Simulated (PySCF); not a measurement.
Spectrum to structure. Computed with TDDFT CAM-B3LYP/def2-SVPD, vertical, gas phase, core orbitals frozen in the response (PySCF). Geometries: GFN2-xTB, one conformer each.

```
state  E (eV)  λ (nm)       f
   S1    7.12   174.2  0.0041
   S2    7.19   172.4  0.0047
   S3    7.34   168.8  0.0048
   S4    7.65   162.0   0.038
   S5    7.68   161.4  0.0014
   S6    7.82   158.6   0.051
   S7    8.04   154.2   0.047
   S8    8.06   153.9   0.025
```

Orbital energies (eV): HOMO-3 -10.98, HOMO-2 -10.88, HOMO-1 -9.17, HOMO -9.11, LUMO 1.17, LUMO+1 1.29, LUMO+2 1.53.

Question: Which structure fits? All have the formula C5H11OP.
A. `C(P1(=O)CC1)(C)C`
B. `CCCPC(C)=O`
C. `C=C[P@](C)(=O)CC`
D. `CC[C@H]1C[P@H](=O)C1`

Answer: D. Its S1, at 7.12 eV, is the highest among the candidates; the nearest of the others has S1 at 6.51 eV. S1 is HOMO→LUMO+1 (62%), HOMO→LUMO+4 (15%), HOMO→LUMO+3 (10%). Löwdin shares by element: HOMO oxygen 52%, phosphorus 16%, hydrogen 9% or more, carbon 7% or more (atoms not listed hold the other 16%); LUMO carbon 37% or more, hydrogen 7% or more (atoms not listed hold the other 56%). At the same level the other candidates give, for their lowest levels:
- `CC(C)P1(=O)CC1`: 6.51 eV (f 0.013); 7.12 eV (f 0.009); 7.27 eV (f 0.024); 7.34 eV (f 0.055); 7.42 eV (f 0.015); T1 6.11 eV; HOMO -8.37, LUMO 1.10 eV
- `C=C[P@](C)(=O)CC`: 6.28 eV (f 0.004); 6.56 eV (f 0.040); 7.34 eV (f 0.046); 7.48 eV (f 0.395); 7.53 eV (f 0.065); T1 4.42 eV; HOMO -8.95, LUMO 0.57 eV
- `CCCPC(C)=O`: 4.05 eV (f 0.006); 5.91 eV (f 0.065); 6.36 eV (f 0.027); 6.64 eV (f 0.068); 6.99 eV (f 0.091); T1 3.45 eV; HOMO -8.15, LUMO 0.30 eV

The values belong to the conformer `[CH3:1][CH2:2][C@H:3]1[CH2:4][P@H:5](=[O:6])[CH2:7]1`: C1–C2–C3–C4 177°.
Triplets come from the Tamm–Dancoff approximation.

Run times: 4 timed runs behind this (TDDFT CAM-B3LYP/def2-SVPD; inputs of 18 atoms) took 64 s to 2.3 min of wall time each, on one thread of Arm Neoverse V1 (where recorded). Some hosts were shared with other jobs, which can slow a run.
